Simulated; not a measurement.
Reactions of C₂H₂F₃I (`FC(F)(F)CI`).

Program: an electronic-structure code. Geometries: PBE0-D4/def2-TZVP. ΔE: electronic, gas phase. CCSD(T)/CBS is the MP2 limit (def2-TZVPP, def2-QZVPP) plus CCSD(T) − MP2 in def2-TZVPP, frozen cores. This one scheme is used for every species. Functionals use def2-TZVPP. B3LYP here is the variant with VWN-RPA as its local correlation; programs differ in this. Elements past krypton have def2 core potentials. For Hf, I, Se, Sn outer-core shells are correlated without core-valence functions, which leaves a few kJ/mol of doubt a bond. Scalar relativity is left out up to krypton. One conformer a species, not always the lowest.

```json
{"reaction": "`FC(F)(F)CI` + H₂ → `CC(F)(F)F` + HI", "r2SCAN-D4 (eV)": "-0.90", "B3LYP-D4 (eV)": "-0.90", "CCSD(T)/CBS(def2) (eV)": "-0.84"}
{"reaction": "`FC(F)(F)CI` + `FC[SiH3]` → `FC[SiH2]CI` + `FC(F)F`", "r2SCAN-D4 (eV)": "-0.31", "B3LYP-D4 (eV)": "-0.35", "CCSD(T)/CBS(def2) (eV)": "-0.36"}
{"reaction": "`FC(F)(F)CI` + H₂Se → `FC(F)(F)[SeH]` + `CI`", "r2SCAN-D4 (eV)": "0.32", "B3LYP-D4 (eV)": "0.31", "CCSD(T)/CBS(def2) (eV)": "0.39"}
{"reaction": "`FC(F)(F)CI` + `[OH][Hf]([F])([F])[F]` → `FC(F)(F)C[O][Hf]([F])([F])[F]` + HI", "r2SCAN-D4 (eV)": "0.27", "B3LYP-D4 (eV)": "0.25", "CCSD(T)/CBS(def2) (eV)": "0.37"}
{"reaction": "`FC(F)(F)CI` + `[SnH4]` → `F[C](F)(F)[SnH3]` + `CI`", "r2SCAN-D4 (eV)": "0.15", "B3LYP-D4 (eV)": "0.09", "CCSD(T)/CBS(def2) (eV)": "0.14"}
```

Largest T1 diagnostic: 0.016, for `[OH][Hf]([F])([F])[F]`.

Wall times of runs on species here (2 to 12 atoms): PBE0-D4/def2-TZVPP single point (14 runs), 0.05 to 6.5 s each on 2 to 4 threads, plus one NVIDIA H100 GPU for one of the runs; PBE0-D4/def2-TZVP vibrational analysis (13 runs), 0.15 s to 2.6 min each on 2 to 4 threads, plus one NVIDIA H100 GPU for one of the runs. They ran on various AMD EPYC, Arm Neoverse and Intel Xeon processors (where recorded). Some hosts and some GPUs were shared, so the times are rough. The program was a development build.
